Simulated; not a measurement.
Yb V, configuration [Xe] 4f12.

Calculated with a radial shooting solver on a logarithmic mesh with Libxc functionals: scalar-relativistic Kohn-Sham, PBE, spin-unpolarised, spherical densities, finite nucleus; Fermi nuclear charge, rms radius 5.3108 fm.

Energy parts (eV):
| part | energy |
|---|---|
| total | -382449.74 |
| kinetic | 416691.79 |
| electron-nucleus | -937736.39 |
| Hartree | 146507.89 |
| exchange-correlation | -7913.03 |

Orbitals (lengths in bohr, moments of r in powers of bohr; r(max) is where P^2 peaks):
\begin{tabular}{lrrrr}
orbital & occ. & eigenvalue (eV) & r(max) & <1/r> \\ \hline
1s & 2 & -61282.28 & 0.01237 & 80.61 \\
2s & 2 & -10430.13 & 0.07059 & 18.80 \\
2p & 6 & -9200.423 & 0.05756 & 17.26 \\
3s & 2 & -2395.869 & 0.1994 & 6.945 \\
3p & 6 & -2025.053 & 0.1966 & 6.465 \\
3d & 10 & -1573.131 & 0.1603 & 6.122 \\
4s & 2 & -516.8646 & 0.4548 & 2.940 \\
4p & 6 & -394.8317 & 0.4758 & 2.686 \\
4d & 10 & -234.0467 & 0.4899 & 2.380 \\
4f & 12 & -57.1593 & 0.4766 & 1.844 \\
5s & 2 & -103.5164 & 1.051 & 1.143 \\
5p & 6 & -73.6083 & 1.188 & 0.9725 \\
\end{tabular}

The highest occupied level is 4f at -57.159 eV. Summed over all electrons, <r^2> = 29.52 bohr^2, which gives a Langevin (diamagnetic) susceptibility term of -23.4 x 10^-6 cm^3/mol. The density falls to 0.001 e/bohr^3 at r = 2.93 bohr.

Cost: the run behind this took 0.16 s (wall time) on one thread (processor not recorded).
